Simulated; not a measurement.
C2H7AlO3, SMILES `C[O][Al]([OH])[O]C`. Charge 0, multiplicity 1.

```xyz
13

C     1.5217    0.3357    1.4100
O     0.4395    1.0912    0.9598
Al   -0.8418    0.9392   -0.1164
O    -1.9439    2.2102   -0.2494
O    -1.1161   -0.3980   -1.0835
C    -0.5417   -1.6293   -1.3881
H     2.4647    0.7800    1.0729
H     1.4930   -0.7019    1.0552
H     1.5342    0.3143    2.5049
H    -1.8457    2.9990    0.2810
H     0.4485   -1.7619   -0.9345
H    -0.4292   -1.7324   -2.4726
H    -1.1831   -2.4461   -1.0392
```

(1) List the harmonic frequencies (cm⁻¹, unscaled) at PBE0-D4/def2-TZVP. (Best estimate.)

## Answers

(1) The calculation gave: 12, 45, 75, 97, 103, 106, 212, 288, 307, 340, 580, 657, 800, 916, 1182, 1186, 1192, 1193, 1242, 1256, 1486, 1490, 1492, 1495, 1500, 1506, 3001, 3006, 3063, 3066, 3076, 3077, 3966.

Wall-clock times of runs on this molecule (13 atoms): PBE0-D4/def2-TZVP relaxation, 93 s; PBE0-D4/def2-TZVP vibrational analysis, 3.8 min. They ran on 4 threads of Arm Neoverse V2. The hosts were shared, and the program was a development build.
